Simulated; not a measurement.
Results of a calculation; reference values are marked as such.
Q: Pa0.125+, 90.875 electrons, occupied as [Rn] 5f2 6d(up 0.875, down 0) 7s2 (fractional occupations, a model configuration). Level of theory: scalar-relativistic Kohn-Sham, BLYP, spin-polarised, spherical densities, point nucleus; open shells are filled with parallel spins first (spin-orbit coupling, left out, can overturn this in heavy ions) (a radial shooting solver on a logarithmic mesh with Libxc functionals). Some entries of the table are withheld. Estimate them.

orbital   occ.  eigenvalue (Ry)  <r> (bohr)  <r^2> (bohr^2)
1s down      1        -8310.107     0.01386       0.0002694
1s up        1        -8310.107     0.01386       0.0002694
2s up        1        -1547.288     0.05821        0.004033
2s down      1        -1547.287     0.05821        0.004033
2p up        3        -1289.412     0.05412        0.003591
2p down      3        -1289.411     0.05412        0.003591
3s up        1        -389.1485      0.1502         0.02584
3s down      1        -389.1374      0.1502         0.02584
3p up        3        -317.4035      0.1543         0.02763
3p down      3        -317.3919      0.1543         0.02762
3d up        5        -254.3155      0.1403         0.02299
3d down      5        -254.3063      0.1403         0.02299
4s up        1        -98.41491      0.3258          0.1197
4s down      1        -98.40680      0.3258          0.1197
4p up        3        -74.98223      0.3507          0.1396
4p down      3        -74.97540      0.3507          0.1396
4d up        5        -51.10878      0.3643          0.1527
4d down      5        -51.10135      0.3643          0.1527
4f up        7        -25.67221      0.3623          0.1539
4f down      7        -25.66080      0.3622          0.1539
5s up        1        -21.70715      0.6819          0.5196
5s down      1        -21.66734      0.6814          0.5187
5p up        3        -14.52507      0.7684          0.6625
5p down      3        -14.47175      0.7675          0.6610
5d up        5         -6.90342      0.9076          0.9358
5d down      5         -6.83454      0.9062          0.9328
6s up        1         -3.43515       1.508           2.538
6s down      1         -3.34893       1.509           2.545
6p up        3         -1.71832       1.861             (1)
6p down      3         -1.63998       1.869             (2)
7s up        1         -0.35359       4.042           18.44
7s down      1         -0.32425       4.157           19.55
5f up        2              (3)       1.600           3.276
6d up    0.875         -0.23097         (4)           12.36
6d down      0         -0.18528         (5)           13.95
5f down      0              (6)       1.639           3.520

A: 
(1) 6p up <r^2> (bohr^2): 3.900
(2) 6p down <r^2> (bohr^2): 3.938
(3) 5f up eigenvalue (Ry): -0.24384
(4) 6d up <r> (bohr): 3.224
(5) 6d down <r> (bohr): 3.404
(6) 5f down eigenvalue (Ry): -0.16419

Cost: the run behind this took 0.34 s of wall time on one thread (processor not recorded).
